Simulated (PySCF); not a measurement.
**Cu(SMe2)Cl: 4 charge schemes on one density**

Compound: Cu(SMe2)Cl, C2H6ClCuS (singlet state).
Structure used (PBE0-D3(BJ)/def2-SVP), in Å, numbered top down from 1:
```xyz
11
C2H6ClCuS angstrom
Cu     0.948   -0.288   -1.924
S      0.845   -0.281    0.269
C     -0.618   -1.277    0.644
C      0.236    1.375    0.668
H     -1.485   -0.942    0.058
H     -0.834   -1.222    1.721
H     -0.374   -2.313    0.376
H     -0.661    1.617    0.082
H      0.023    1.441    1.744
H      1.038    2.080    0.412
Cl     0.980   -0.276   -4.020
```

Density: PBE0/pcSseg-1 (pcSseg-2 on Cu) (PySCF); schemes: Mulliken, IAO, Hirshfeld and ESP-fitted. Geometry: PBE0-D3(BJ)/def2-SVP; no solvent, vibrations or thermal averaging.

**Question.** At which atom do the 4 schemes differ most?

**Answer.** At C3 and C4: from -0.507 (IAO) to -0.104 e (Hirshfeld), 0.403 e apart.

**Question.** For which atoms does the sign change between the 4 schemes (beyond +0.03 e in one, beyond −0.03 e in another)?

**Answer.** S2.

**Question.** Tabulate the Mulliken, IAO, Hirshfeld and ESP-fitted charges.

**Answer.** In e:

| atom | environment | Mulliken | IAO | Hirshfeld | ESP-fitted |
| --- | --- | --- | --- | --- | --- |
| Cu1 | copper bonded to Cl and S | +0.237 | +0.515 | +0.170 | +0.274 |
| S2 | sulfur bonded to 2 C and Cu | -0.050 | +0.181 | +0.114 | -0.001 |
| C3 | carbon bonded to S and 3 H | -0.360 | -0.507 | -0.104 | -0.433 |
| C4 | carbon bonded to S and 3 H | -0.361 | -0.507 | -0.104 | -0.448 |
| H5 | hydrogen on C3 | +0.168 | +0.165 | +0.058 | +0.175 |
| H6 | hydrogen on C3 | +0.163 | +0.162 | +0.057 | +0.184 |
| H7 | hydrogen on C3 | +0.179 | +0.180 | +0.065 | +0.192 |
| H8 | hydrogen on C4 | +0.168 | +0.165 | +0.058 | +0.177 |
| H9 | hydrogen on C4 | +0.163 | +0.162 | +0.057 | +0.191 |
| H10 | hydrogen on C4 | +0.179 | +0.180 | +0.065 | +0.196 |
| Cl11 | chlorine bonded to Cu | -0.486 | -0.696 | -0.434 | -0.506 |

Mean size of the charges over all atoms: IAO 0.311 e, ESP-fitted 0.252 e, Mulliken 0.229 e, Hirshfeld 0.117 e. Each set sums to the total charge, 0, to within 0.001 e. The Hirshfeld scheme weights the molecular density at each point by an atom's share of the summed free-atom densities.

**Question.** How many electrons does the IAO scheme count on Cu1?

**Answer.** Z − q = 29 − (+0.515) = 28.485.

**Question.** Sum the charges by element, for elements with more than one atom.

**Answer.** 
| element | atoms | Mulliken | IAO | Hirshfeld | ESP-fitted |
| --- | --- | --- | --- | --- | --- |
| C | 2 | -0.721 | -1.014 | -0.208 | -0.881 |
| H | 6 | +1.020 | +1.015 | +0.359 | +1.115 |

**Question.** How closely do the schemes follow one another over all atoms?

**Answer.** Correlation coefficient and root-mean-square difference: Mulliken with ESP-fitted 1.00, 0.041 e; IAO with ESP-fitted 0.97, 0.112 e; Mulliken with IAO 0.96, 0.141 e; IAO with Hirshfeld 0.91, 0.231 e; Mulliken with Hirshfeld 0.86, 0.147 e; Hirshfeld with ESP-fitted 0.84, 0.179 e.

Time and hardware: the PBE0/pcSseg-1 Cu:pcSseg-2 NMR shielding run behind this (11 atoms in its input) took 27 s (wall time) on one thread of Arm Neoverse V2, with a peak memory of 1.1 GiB. The host was shared with other jobs, which can slow a run.
